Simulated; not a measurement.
Problem. Species: Bh11+. Configuration: [Hg] 5f(5/2: 6, 7/2: 7) 6p(1/2: 2, 3/2: 1) (not the ground configuration). All-electron calculation, Dirac Kohn-Sham, BLYP, spin-unpolarised, spherical densities, finite nucleus; Fermi nuclear charge, rms radius 5.97 fm (estimated from 0.836 A^(1/3) + 0.57 fm). Program: a radial shooting solver on a logarithmic mesh with Libxc functionals. Some entries of the table are withheld. Estimate them.

orbital,occ.,eigenvalue (eV),<r^2> (bohr^2)
1s1/2,2,-169436.1,0.0001652
2s1/2,2,-33812.33,0.002366
2p1/2,2,(1),0.001554
2p3/2,4,(2),0.002704
3s1/2,2,-9062.397,0.01551
3p1/2,2,(3),0.01364
3p3/2,4,(4),0.01961
3d3/2,4,-5894.190,0.01443
3d5/2,6,-5531.730,0.01597
4s1/2,2,-2638.864,0.07003
4p1/2,2,-2421.768,0.06833
4p3/2,4,-1860.350,0.09290
4d3/2,4,(5),0.08900
4d5/2,6,(6),0.09617
4f5/2,6,-978.4280,0.08396
4f7/2,8,-951.0445,0.08716
5s1/2,2,-776.1067,0.2761
5p1/2,2,-681.8399,0.2890
5p3/2,4,-526.6662,0.3907
5d3/2,4,(7),0.4500
5d5/2,6,(8),0.4871
6s1/2,2,-259.7488,(9)
6p1/2,2,-226.2574,1.280
5f5/2,6,-205.8947,0.7023
5f7/2,7,-201.4185,0.7309
6p3/2,1,-191.4264,1.711

Solution. 
(1) 2p1/2 eigenvalue (eV): -32873.77
(2) 2p3/2 eigenvalue (eV): -24481.26
(3) 3p1/2 eigenvalue (eV): -8610.766
(4) 3p3/2 eigenvalue (eV): -6603.016
(5) 4d3/2 eigenvalue (eV): -1520.576
(6) 4d5/2 eigenvalue (eV): -1425.621
(7) 5d3/2 eigenvalue (eV): -388.7000
(8) 5d5/2 eigenvalue (eV): -366.0111
(9) 6s1/2 <r^2> (bohr^2): 1.133

The calculation behind this took 0.14 s of wall time on one thread (processor not recorded).
